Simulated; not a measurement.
A geometry optimisation was started from the structure below. OZr2, start arrangement: linear chain, atoms in the order Zr-O-Zr.

```xyz
3

Zr     0.0000     0.0000    -2.3891
O      0.0000     0.0000     0.0000
Zr     0.0000     0.0000     2.3891
```
Charge 0, spin multiplicity 1.

Task: Does this structure survive relaxation with PBE/def2-TZVP with def2 ECPs, restricted, and what comes out?

Result: After 7 energy evaluations the energy has fallen by 76.1 kcal/mol and the Zr–O–Zr chain has contracted but is still linear (O–Zr 2.39 → 1.89 Å). Zr1–Zr3 (4.78 → 3.79 Å) now falls within the distance criterion for a bond, but the O atom lies directly between the two, so this is no direct Zr–Zr bond. The end point (D∞h): saddle of order 2, 140i, 140i cm⁻¹. The lowest imaginary mode moves mainly O2. The symmetry of the start probably held the run here.
Pushed off the saddle, the structure relaxes by a further 46.9 kcal/mol and bends into a triangle with a direct Zr–Zr bond: 3 bonds (1 O with 2 neighbours, 2 Zr with 2 neighbours) (now against before: Zr–Zr 2.42 against 3.79 Å; O–Zr 1.97 against 1.89 Å; sorted bond angles differing by up to 105°). The end point (C2v): minimum.

Final geometry:
```xyz
3

Zr    -0.4654     0.0000    -1.2079
O      1.0957     0.0000     0.0000
Zr    -0.4654     0.0000     1.2079
```

Spin–orbit coupling is left out, which matters for heavy atoms. The multiplicity was held at 1; other spin states were not compared, and one may lie lower. Bonds are judged by distance (1.2 times the sum of covalent radii, 1.32 for bridging hydrogen, 1.5 where pieces are held stiffly; atoms across a flat four-ring of two O, N, S or halogen bridges, and doubly bridged s-block atoms, are not joined).
